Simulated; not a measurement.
A set of 12 reactions (group exchange), with CCSD(T)/CBS values in kJ/mol:

| reaction | ΔE |
| --- | --- |
| `BC1=CC1F` + `C[SeH]` → `B[SeH]` + `CC1=CC1F` | -85.8 |
| `NB(O)[SeH]` + `OC=S` → `OC(=S)[SeH]` + `NBO` | 47.4 |
| `CO[Si](O)([SiH3])Br` + `OCCCF` → `O[Si](O)([SiH3])Br` + `COCCCF` | -14.6 |
| `[OH][Sn][Cl]` + CH₄ → `[CH3][Sn][OH]` + HCl | 170.5 |
| `C[O][Zn][F]` + `CCCC=O` → `[F][ZnH]` + `CCCC(=O)OC` | -31.2 |
| `Cl[SiH]1CO1` + `C=[CH][AlH][Cl]` → `[Cl][AlH][SiH]1CO1` + `C=CCl` | 163.6 |
| `[NH2][Al]([NH2])[Br]` + `CCCI` → `C[CH2][Al]([NH2])[NH2]` + `BrCI` | 222.5 |
| `O[Si](F)([AlH2])CCl` + `FI` → `[AlH2][I]` + `O[Si](F)(F)CCl` | -472.2 |
| `OB(F)[SiH2]S` + `COC=O` → `O=COC[SiH2]S` + `OBF` | -5.9 |
| `O[SiH2]C[TeH]` + `[OH][GeH3]` → `[OH][GeH2][TeH]` + `C[SiH2]O` | -96.4 |
| `C=C[Se]C=N` + CH₄ → `C[Se]C=N` + `C=C` | 14.8 |
| `OB(O)S` + `COCCCF` → `COB(O)S` + `OCCCF` | 7.9 |

Program: an electronic-structure code. Geometries: PBE0-D4/def2-TZVP. ΔE: electronic, gas phase. CCSD(T)/CBS is the MP2 limit (def2-TZVPP, def2-QZVPP) plus CCSD(T) − MP2 in def2-TZVPP, frozen cores. This one scheme is used for every species. Functionals use def2-TZVPP. B3LYP here is the variant with VWN-RPA as its local correlation; programs differ in this. Elements past krypton have def2 core potentials. For Br, Ge, I, Se, Sn, Te outer-core shells are correlated without core-valence functions, which leaves a few kJ/mol of doubt a bond. Scalar relativity is left out up to krypton. Each species was taken in one conformer, which may not be the lowest. Close contacts that the SMILES don't draw, and that count in the energies: Cl···Al 2.57 Å in `O[Si](F)([AlH2])CCl`.

(1) Give the mean, mean absolute and largest difference (level minus CCSD(T)/CBS, kJ/mol) for: PBE-D4, B3LYP-D4, ωB97X-V, B2PLYP, PBE, PBE0, B3LYP, SCS-MP2/def2-TZVPP, CCSD/def2-TZVPP, CCSD(T)/def2-TZVPP, HF/def2-QZVPP, MP2/def2-QZVPP, SCS-MP2/def2-QZVPP, HF/CBS(def2). (Estimate.)

The largest T1 diagnostic in the set is 0.018, for `[F][ZnH]` (customary mark 0.02).

CCSD(T)/CBS is a level of theory with its own doubt, and the functionals carry their triple-zeta basis error, so these figures describe this set and don't rank the functionals.

Results:

(1) The program gave:
```csv
level,mean,mean absolute,largest
PBE-D4,-0.7,13.2,49.0
B3LYP-D4,0.1,7.2,20.0
ωB97X-V,-0.4,4.5,15.4
B2PLYP,-1.1,3.8,-8.3
PBE,-1.1,13.5,46.0
PBE0,-2.1,7.6,-17.4
B3LYP,-0.6,7.5,15.2
SCS-MP2/def2-TZVPP,-1.5,3.6,-19.6
CCSD/def2-TZVPP,-1.9,3.6,-15.8
CCSD(T)/def2-TZVPP,-1.9,2.7,-8.3
HF/def2-QZVPP,-0.4,12.3,-47.7
MP2/def2-QZVPP,-1.4,5.4,-26.9
SCS-MP2/def2-QZVPP,-0.1,3.7,-14.8
HF/CBS(def2),-0.2,12.2,-46.8
```

Wall times of runs on species here (2 to 17 atoms): PBE-D4/def2-TZVPP single point (45 runs), 0.25 to 8 s each on 2 to 8 threads, plus one NVIDIA H100 GPU for 3 of the runs; wB97X-V/def2-TZVPP single point (45 runs), 0.6 s to 1.7 min each on 2 to 8 threads, plus one NVIDIA H100 GPU for 3 of the runs; MP2/def2-QZVPP single point (28 runs), 5.5 to 47 s each on 2 to 8 threads, plus one NVIDIA H100 GPU for 3 of the runs; PBE0-D4/def2-TZVP vibrational analysis (34 runs), 1.5 s to 4.8 min each on 2 to 8 threads. They ran on various AMD EPYC, Arm Neoverse and Intel Xeon processors (where recorded). Some hosts and some GPUs were shared, and the program was a development build.
